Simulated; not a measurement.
Molecule: SrO, charge 0, multiplicity 1. SMILES: [Sr]=[O]
Geometry from a B3LYP-D3(BJ)/def2-TZVP optimisation:
```xyz
2

Sr     0.0000     0.0000    -0.3369
O      0.0000     0.0000     1.6002
```
Charge 0, spin multiplicity 1.

Wanted: atomisation energy, in kcal/mol. Conventions: no spin-orbit coupling; open shells spin-unrestricted; def2 sets with scalar-relativistic core potentials past Kr; atomisation electronic, to ground-state atoms; STO-3G and 3-21G all-electron and non-relativistic. Ab initio and DFT rows: single points at B3LYP-D3(BJ) geometries. SrO and the Sr atom were run spin-restricted. At HF/3-21G both are unstable towards lower, spin-broken solutions, SrO much more strongly.

```csv
species,coefficient,"E at HF/3-21G, Eh","E at wB97M-V/def2-TZVPD, Eh"
[O]=[Sr],-1,-3191.33480,-105.84456
O atom,+1,-74.39366,-75.07806
Sr atom,+1,-3117.09618,-30.62385
```

 1 Eh = 627.5095 kcal/mol.

Compute it at each level from the table.


- HF/3-21G: the sum of coefficient times E is -0.15504 Eh, or -97.29 kcal/mol. Result: -97.3 kcal/mol. The negative sign belongs to the unstable restricted solution of SrO in this small basis, and doesn't show that the molecule is unbound.
- wB97M-V/def2-TZVPD: the sum of coefficient times E is 0.14265 Eh, or 89.51 kcal/mol. Result: 89.5 kcal/mol.
